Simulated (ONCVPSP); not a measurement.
How hard is this plutonium ONCV potential?

Pu, optimised norm-conserving Vanderbilt (ONCV), made with ONCVPSP 4.0.1 (LDA (Perdew-Zunger), scalar-relativistic). Core [Rn], reference 5f6 7s2. Waves: 7s: rc 3.20 bohr, ncon 3, nbas 7, qcut 1.9 1/bohr, 3 projectors, debl 3 Ha; p scattering state at 0.03 Ha: rc 3.15 bohr, ncon 3, nbas 7, qcut 2.6 1/bohr, 2 projectors, debl 1 Ha; d scattering state at 0.28 Ha: rc 3.25 bohr, ncon 4, nbas 7, qcut 2.8 1/bohr, 2 projectors, debl 2.6 Ha; 5f: rc 1.50 bohr, ncon 4, nbas 9, qcut 11.8 1/bohr, 1 projector. Local part: polynomial inside 1.40 bohr (lpopt 5, dvloc0 1 Ha). Core correction: none.

In the d channel the program set the typed energies aside and used 0.050, 2.650 Ha.

Question: For each optimised wave give the share of its norm inside rc, the residual kinetic energy above qcut (Ha) and the cutoffs (Ha) for errors of 10, 1, 0.1 and 0.01 mHa per electron.

Answer:

```
         wave  norm inside rc  residual KE  10 mHa  1 mHa  0.1 mHa  0.01 mHa
           7s           0.286      8.1e-04     1.0    1.8      7.0      14.1
s projector 2           0.189      4.2e-01    15.6   22.6     43.4      92.2
s projector 3           0.123      1.1e+00    12.4   19.6     42.8      96.2
p projector 1           0.127      3.3e-03     2.2    9.1     19.0      25.6
p projector 2           0.313      1.0e-02     3.6   21.8     28.1      39.2
d projector 1           0.079      4.7e-04     2.1    3.5      7.4      15.2
d projector 2           0.230      3.1e-01     5.5   12.8     19.9      22.6
           5f           0.644      2.2e-06    42.1   50.9     57.7      63.7
```

The occupied waves need 51 Ha and 58 Ha for 1 and 0.1 mHa. Note: ghosts flagged at negative energy: s at -59.7 eV, p at -18.2 eV, d at -129.8 eV; GHOST(+) flagged for p at 81.6 eV, s at 137.2 eV. A true bound ghost makes a file unfit for plane-wave use. 1 of 4 tests not solved or not reliable.

The ONCVPSP run behind this took 7 s of wall time on one thread (processor not recorded).
